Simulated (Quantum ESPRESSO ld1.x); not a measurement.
Input (ld1.x (Quantum ESPRESSO 7.5)):

```
 &input
    atom='Fm',
    iswitch=1,
    rel=2,
    dft='PBESOL',
    config='[Rn] 5f5',
    rel_dist='average',
    verbosity='high',
    lsmall=.true.,
    prefix='ld1',
    max_out_wfc=37,
    file_charge='ld1.rho',
 /
```

Output (excerpt):

```
     Program LD1 v.7.5 starts

     --------------------------- All-electron run ----------------------------

     dirac relativistic calculation

     atomic number is100.00
     dft =PBESOL   lsd =0 sic =0 latt =0  beta=0.20 tr2=1.0E-14
     Exchange-correlation= PBESOL
                           (   1   4  10   8   0   0   0)
     mesh =2153 r(mesh) = 100.56757 a.u. xmin = -8.00 dx = 0.00800
     1 Ry =  13.60569312 eV, c = 137.03599908

     n l j   nl                  e(Ry)          e(Ha)          e(eV)
     Spin orbit split results
     1 0 0.5 1S 1( 2.00)  -10486.928440405   -5243.464220203-142681.9301630
     2 0 0.5 2S 1( 2.00)   -2032.907865139   -1016.453932569 -27659.1205604
     2 1 0.5 2P 1( 2.00)   -1964.558961122    -982.279480561 -26729.1863471
     2 1 1.5 2P 1( 4.00)   -1534.398248248    -767.199124124 -20876.5516941
     3 0 0.5 3S 1( 2.00)    -535.235895062    -267.617947531  -7282.2553366
     3 1 0.5 3P 1( 2.00)    -504.410169042    -252.205084521  -6862.8499681
     3 1 1.5 3P 1( 4.00)    -403.122748962    -201.561374481  -5484.7644133
     4 0 0.5 4S 1( 2.00)    -151.366277596     -75.683138798  -2059.4431221
     4 1 0.5 4P 1( 2.00)    -137.200928018     -68.600464009  -1866.7137228
     4 1 1.5 4P 1( 4.00)    -109.663986776     -54.831993388  -1492.0545507
     3 2 1.5 3D 1( 4.00)    -356.435745819    -178.217872910  -4849.5553757
     3 2 2.5 3D 1( 6.00)    -337.015320078    -168.507660039  -4585.3270227
     5 0 0.5 5S 1( 2.00)     -43.715038936     -21.857519468   -594.7734046
     5 1 0.5 5P 1( 2.00)     -37.861683879     -18.930841939   -515.1344520
     5 1 1.5 5P 1( 4.00)     -30.578680447     -15.289340224   -416.0441423
     4 2 1.5 4D 1( 4.00)     -87.812237497     -43.906118749  -1194.7463558
     4 2 2.5 4D 1( 6.00)     -82.931830110     -41.465915055  -1128.3450306
     6 0 0.5 6S 1( 2.00)     -14.463105619      -7.231552810   -196.7805767
     5 2 1.5 5D 1( 4.00)     -22.052394432     -11.026197216   -300.0381113
     5 2 2.5 5D 1( 6.00)     -20.937660810     -10.468830405   -284.8713877
     4 3 2.5 4F 1( 6.00)     -54.153804914     -27.076902457   -736.8000511
     4 3 3.5 4F 1( 8.00)     -52.795716392     -26.397858196   -718.3223154
     6 1 0.5 6P 1( 2.00)     -12.420402931      -6.210201466   -168.9881907
     6 1 1.5 6P 1( 4.00)     -10.721948730      -5.360974365   -145.8795441
     5 3 2.5 5F 1( 2.14)     -11.205075112      -5.602537556   -152.4528134
     5 3 3.5 5F 1( 2.86)     -10.997753755      -5.498876878   -149.6320626
     Averaged results
     1 0     1S 1( 2.00)  -10486.928440405   -5243.464220203-142681.9301630
     2 0     2S 1( 2.00)   -2032.907865139   -1016.453932569 -27659.1205604
     2 1     2P 1( 6.00)   -1677.785152540    -838.892576270 -22827.4299118
     3 0     3S 1( 2.00)    -535.235895062    -267.617947531  -7282.2553366
     3 1     3P 1( 6.00)    -436.885222322    -218.442611161  -5944.1262649
     4 0     4S 1( 2.00)    -151.366277596     -75.683138798  -2059.4431221
     4 1     4P 1( 6.00)    -118.842967190     -59.421483595  -1616.9409414
     3 2     3D 1(10.00)    -344.783490375    -172.391745187  -4691.0183639
     5 0     5S 1( 2.00)     -43.715038936     -21.857519468   -594.7734046
     5 1     5P 1( 6.00)     -33.006348258     -16.503174129   -449.0742455
     4 2     4D 1(10.00)     -84.883993065     -42.441996532  -1154.9055607
     6 0     6S 1( 2.00)     -14.463105619      -7.231552810   -196.7805767
     5 2     5D 1(10.00)     -21.383554259     -10.691777129   -290.9380771
     4 3     4F 1(14.00)     -53.377754330     -26.688877165   -726.2413450
     6 1     6P 1( 6.00)     -11.288100130      -5.644050065   -153.5824263
     5 3     5F 1( 5.00)     -11.086605765      -5.543302883   -150.8409558

     final scf error:  3.6E-15 reached in  37 iterations

     Etot =  -69787.101805 Ry,  -34893.550902 Ha, -949501.891096 eV

     Ekin =   90531.211280 Ry,   45265.605640 Ha, 1231739.878730 eV
     Encl = -183849.804101 Ry,  -91924.902050 Ha,-2501404.015316 eV
     Eh   =   24624.849288 Ry,   12312.424644 Ha,  335038.142618 eV
     Exc  =   -1093.358272 Ry,    -546.679136 Ha,  -14875.897128 eV

     normalization and overlap integrals

     s(1S/1S) =  1.000000  <r> =   0.0120  <r2> =    0.0002  r(max) =   0.0069
     LC norm =  0.84396255 + SC norm =  0.15603745 =  1.00000000
     s(2S/2S) =  1.000000  <r> =   0.0494  <r2> =    0.0030  r(max) =   0.0422
     LC norm =  0.96260038 + SC norm =  0.03739962 =  1.00000000
     s(2P/2P) =  1.000000  <r> =   0.0395  <r2> =    0.0020  r(max) =   0.0302
     LC norm =  0.96248067 + SC norm =  0.03751933 =  1.00000000
     s(2P/2P) =  1.000000  <r> =   0.0509  <r2> =    0.0032  r(max) =   0.0396
     LC norm =  0.96951867 + SC norm =  0.03048133 =  1.00000000
     s(3S/3S) =  1.000000  <r> =   0.1292  <r2> =    0.0193  r(max) =   0.1204
     LC norm =  0.98702329 + SC norm =  0.01297671 =  1.00000000
     s(3P/3P) =  1.000000  <r> =   0.1208  <r2> =    0.0172  r(max) =   0.1111
     LC norm =  0.98707229 + SC norm =  0.01292772 =  1.00000000
     s(3P/3P) =  1.000000  <r> =   0.1412  <r2> =    0.0232  r(max) =   0.1304
     LC norm =  0.98915527 + SC norm =  0.01084473 =  1.00000000
     s(4S/4S) =  1.000000  <r> =   0.2787  <r2> =    0.0879  r(max) =   0.2679
     LC norm =  0.99513190 + SC norm =  0.00486810 =  1.00000000
     s(4P/4P) =  1.000000  <r> =   0.2759  <r2> =    0.0868  r(max) =   0.2636
     LC norm =  0.99524051 + SC norm =  0.00475949 =  1.00000000
     s(4P/4P) =  1.000000  <r> =   0.3147  <r2> =    0.1125  r(max) =   0.2996
     LC norm =  0.99604394 + SC norm =  0.00395606 =  1.00000000
     s(3D/3D) =  1.000000  <r> =   0.1211  <r2> =    0.0172  r(max) =   0.1001
     LC norm =  0.98925718 + SC norm =  0.01074282 =  1.00000000
     s(3D/3D) =  1.000000  <r> =   0.1270  <r2> =    0.0188  r(max) =   0.1051
     LC norm =  0.98974503 + SC norm =  0.01025497 =  1.00000000
     s(5S/5S) =  1.000000  <r> =   0.5639  <r2> =    0.3555  r(max) =   0.5416
     LC norm =  0.99828886 + SC norm =  0.00171114 =  1.00000000
     s(5P/5P) =  1.000000  <r> =   0.5802  <r2> =    0.3779  r(max) =   0.5548
     LC norm =  0.99839283 + SC norm =  0.00160717 =  1.00000000
     s(5P/5P) =  1.000000  <r> =   0.6579  <r2> =    0.4853  r(max) =   0.6255
     LC norm =  0.99868511 + SC norm =  0.00131489 =  1.00000000
     s(4D/4D) =  1.000000  <r> =   0.3083  <r2> =    0.1095  r(max) =   0.2856
     LC norm =  0.99625967 + SC norm =  0.00374033 =  1.00000000
     s(4D/4D) =  1.000000  <r> =   0.3194  <r2> =    0.1172  r(max) =   0.2973
     LC norm =  0.99644297 + SC norm =  0.00355703 =  1.00000000
     s(6S/6S) =  1.000000  <r> =   1.1406  <r2> =    1.4434  r(max) =   1.0864
     LC norm =  0.99947864 + SC norm =  0.00052136 =  1.00000000
     s(5D/5D) =  1.000000  <r> =   0.7105  <r2> =    0.5711  r(max) =   0.6615
     LC norm =  0.99888710 + SC norm =  0.00111290 =  1.00000000
     s(5D/5D) =  1.000000  <r> =   0.7349  <r2> =    0.6108  r(max) =   0.6831
     LC norm =  0.99894866 + SC norm =  0.00105134 =  1.00000000
     s(4F/4F) =  1.000000  <r> =   0.3018  <r2> =    0.1058  r(max) =   0.2473
     LC norm =  0.99678331 + SC norm =  0.00321669 =  1.00000000
     s(4F/4F) =  1.000000  <r> =   0.3071  <r2> =    0.1094  r(max) =   0.2513
     LC norm =  0.99685880 + SC norm =  0.00314120 =  1.00000000
     s(6P/6P) =  1.000000  <r> =   1.2177  <r2> =    1.6484  r(max) =   1.1489
     LC norm =  0.99954022 + SC norm =  0.00045978 =  1.00000000
     s(6P/6P) =  1.000000  <r> =   1.3725  <r2> =    2.0900  r(max) =   1.3058
     LC norm =  0.99962617 + SC norm =  0.00037383 =  1.00000000
     s(5F/5F) =  1.000000  <r> =   0.8941  <r2> =    0.9232  r(max) =   0.7763
     LC norm =  0.99929782 + SC norm =  0.00070218 =  1.00000000
     s(5F/5F) =  1.000000  <r> =   0.9089  <r2> =    0.9536  r(max) =   0.7889
     LC norm =  0.99931816 + SC norm =  0.00068184 =  1.00000000

     LC charge = 90.07109410 + SC charge =  0.92890590 = 91.00000000

     ------------------------ End of All-electron run ------------------------
```

Run on one thread of a shared host, so times are rough (Intel(R) Xeon(R) Processor @ 2.60GHz): 0.72 s of CPU time, 1.3 s wall, 37 iterations on 2153 mesh points.
